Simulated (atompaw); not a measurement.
Plane-wave convergence, PAW (atompaw) potential for protactinium (Pa)

```json
{"Element": "Pa", "Generator": "atompaw 4.2.0.5", "Type": "PAW", "Functional": "LDA (PW92)", "Relativity": "scalar-relativistic", "Frozen core": "[Xe] 4f14", "Valence charge": "23", "Reference configuration": "5d10 5f2 6s2 6p6 6d1 7s1.5 7p0 (charge +0.5)", "Partial waves": "6s (bound): rc 2.80 bohr; 7s (bound): rc 3.00 bohr; 6p (bound): rc 2.55 bohr; 7p (bound, empty): rc 3.00 bohr; 5d (bound): rc 1.30 bohr; 6d (bound): rc 3.00 bohr; 5f (bound): rc 2.15 bohr; 5f channel at 4.15 Ry: rc 3.00 bohr", "Local potential": "ultrasoft scheme with l = 4 at -0.5 Ry, radius 2.20 bohr", "Core correction": "smooth core density matched at 1.36 bohr", "Augmentation charge": "besselshape compensation charge, radius 2.70 bohr; PAW radius 3.00 bohr; waves and projectors: custom polynom vanderbiltortho"}
```

The pseudo-atom Hamiltonian at the reference potential is diagonalised in spherical Bessel functions j_l(qr) that vanish at 20 bohr, with q² up to the cutoff. All-electron valence levels (Ry): 6s -3.5862, 7s -0.4982, 6p -1.8675, 7p -0.2392, 5d -7.0570, 6d -0.3790, 5f -0.3940.

Problem. How do the lowest levels (Ry) of each channel move with the cutoff, and are there ghosts?

Solution.

```
cutoff (Ry)     s #1     s #2     s #3     p #1     p #2     d #1     d #2     f #1    f #2  Σ f·Δε (mRy)
          8  -3.5855  -0.4980  -0.0958  -1.8542  -0.2390  -0.3780  -0.0410   0.0146  0.1089       67688.6
         12  -3.5860  -0.4982  -0.0958  -1.8670  -0.2391  -0.3790  -0.0411   0.0143  0.1078       67600.1
         21  -3.5862  -0.4982  -0.0958  -1.8675  -0.2392  -3.1179  -0.3790  -0.3778  0.0154       39422.9
         30  -3.5862  -0.4982  -0.0958  -1.8675  -0.2392  -6.0978  -0.3790  -0.3905  0.0153        9598.3
         40  -3.5862  -0.4982  -0.0958  -1.8675  -0.2392  -6.9280  -0.3790  -0.3932  0.0152        1291.6
         50  -3.5862  -0.4982  -0.0958  -1.8675  -0.2392  -7.0417  -0.3790  -0.3938  0.0152         152.8
         70  -3.5862  -0.4982  -0.0958  -1.8675  -0.2392  -7.0502  -0.3790  -0.3939  0.0152          68.0
         90  -3.5862  -0.4982  -0.0958  -1.8675  -0.2392  -7.0553  -0.3790  -0.3939  0.0152          17.2
        110  -3.5862  -0.4982  -0.0958  -1.8675  -0.2392  -7.0565  -0.3790  -0.3940  0.0152           4.4
        160  -3.5862  -0.4982  -0.0958  -1.8675  -0.2392  -7.0569  -0.3790  -0.3940  0.0152           0.8
        200  -3.5862  -0.4982  -0.0958  -1.8675  -0.2392  -7.0569  -0.3790  -0.3940  0.0152           0.4
        400  -3.5862  -0.4982  -0.0958  -1.8675  -0.2392  -7.0570  -0.3790  -0.3940  0.0152           0.0
```

Result: no extra level below or beside the all-electron valence levels (s, p, d, f tested); 10 mRy is reached at 100 Ry and 1 mRy at 160 Ry.

Timing: the atompaw run behind this took 12 s of wall time on one thread (processor not recorded).
